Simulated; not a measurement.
Reactions of FH₃OSiTe (`O[SiH](F)[TeH]`).

Program: an electronic-structure code. Geometries: PBE0-D4/def2-TZVP. ΔE: electronic, gas phase. CBS: MP2 limit from def2 TZ/QZ plus the TZ coupled-cluster correction, frozen cores. This one scheme is used for every species. Elements past krypton have def2 core potentials. For Ge, I, Se, Te outer-core shells are correlated without core-valence functions, which leaves a few kJ/mol of doubt a bond. Scalar relativity is left out up to krypton. One conformer a species, not always the lowest.

(1) Order these by ΔE at CCSD(T)/CBS, lowest first. (Best estimate.)
A. `O[SiH](F)[TeH]` + `C=[Se]` → `[Se]=C[TeH]` + `O[SiH2]F`
B. `O[SiH](F)[TeH]` + `N[SiH](O)F` → `O[Si@@H](F)N[Si@@H](O)F` + H₂Te
C. `O[SiH](F)[TeH]` + `F[SiH2]N[SiH2][SiH3]` → `O[SiH](F)N[SiH2]F` + `[SiH3][SiH2][TeH]`
D. `O[SiH](F)[TeH]` + `CI` → `[TeH]CI` + `O[SiH2]F`
E. `O[SiH](F)[TeH]` + `NBO` → `NB(O)[TeH]` + `O[SiH2]F`
F. `O[SiH](F)[TeH]` + `BS[CH2][GeH3]` → `O[SiH2][TeH]` + `BS[CH](F)[GeH3]`
G. `O[SiH](F)[TeH]` + `O[SiH2][NH][GeH2][OH]` → `O[SiH2]N[SiH](O)F` + `[OH][GeH2][TeH]`
H. `O[SiH](F)[TeH]` + `O[SiH](O)O` → `O[SiH](O)O[SiH](O)F` + H₂Te

Largest T1 diagnostic: 0.015, for `[Se]=C[TeH]`.

Answers

(1) H (-82.9 kJ/mol), G (-64.0 kJ/mol), C (-39.4 kJ/mol), B (-27.5 kJ/mol), E (+27.3 kJ/mol), A (+62.7 kJ/mol), D (+99.4 kJ/mol), F (+255.6 kJ/mol).

Wall-clock times of runs on species here (3 to 13 atoms): PBE0-D4/def2-TZVP relaxation (22 runs), 1.4 to 95 s each on 2 to 4 threads, plus one NVIDIA H100 GPU for 5 of the runs; PBE0-D4/def2-TZVP vibrational analysis (14 runs), 1.5 s to 3.1 min each on 2 to 4 threads. They ran on various AMD EPYC and Arm Neoverse processors (where recorded). Some hosts and some GPUs were shared, and the program was a development build.
